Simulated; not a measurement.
Reaction (ligand exchange at a B–C bond): `BCB(O)F` + H–F → `OB(F)F` + `BC`

Isolated molecules relaxed with PBE0-D4/def2-TZVP; ΔE leaves out vibrations. CBS: MP2 limit from def2 TZ/QZ plus the TZ coupled-cluster correction, frozen cores. This one scheme is used for every species. Functionals use def2-TZVPP. Each species was taken in one conformer, which may not be the lowest.

Question: Is it downhill or uphill in electronic energy at CCSD(T)/CBS, and by how much? (Estimate.)

Answer: The calculation gave: Downhill: ΔE = -118.8 kJ/mol.

Question: What do these levels give: r2SCANh-D4, r2SCAN0-D4, ωB97X-V, ωB97M-V, revPBE, r2SCANh, BHLYP, CAM-B3LYP, MP2/def2-SVP, CCSD/def2-TZVPP, CCSD(T)/def2-TZVPP, SCS-MP2/def2-QZVPP? (Estimate.)

Answer: The calculation gave: r2SCANh-D4 -127.4, r2SCAN0-D4 -128.1, ωB97X-V -125.1, ωB97M-V -124.7, revPBE -121.4, r2SCANh -128.7, BHLYP -140.8, CAM-B3LYP -136.2, MP2/def2-SVP -141.6, CCSD/def2-TZVPP -127.5, CCSD(T)/def2-TZVPP -123.3, SCS-MP2/def2-QZVPP -124.6 kJ/mol.

Largest T1 diagnostic among the species: 0.013.

Leaving LDA and LC-ωPBE aside and taking each functional with its dispersion term where it has one, the values, not all of them listed here, spread over 23.7 kJ/mol, from BHLYP-D4 to revPBE-D4. LDA lies +3.5 kJ/mol from PBE without D4. In def2-TZVPP, CCSD(T) changes the Hartree–Fock value by +30.7 kJ/mol (the triples alone add +4.2 kJ/mol) and MP2 changes it by +33.3 kJ/mol.

Wall-clock times of runs on species here (2 to 10 atoms): CCSD(T)/def2-SVP single point (4 runs), 0.15 to 3.7 s each; PBE0-D4/def2-TZVP vibrational analysis (4 runs), 1.2 s to 1.7 min each. They ran on 2 to 4 threads of Intel Xeon Platinum 8259CL or Intel Xeon Platinum 8581C (where recorded). Some hosts were shared with other jobs. The program was a development build.
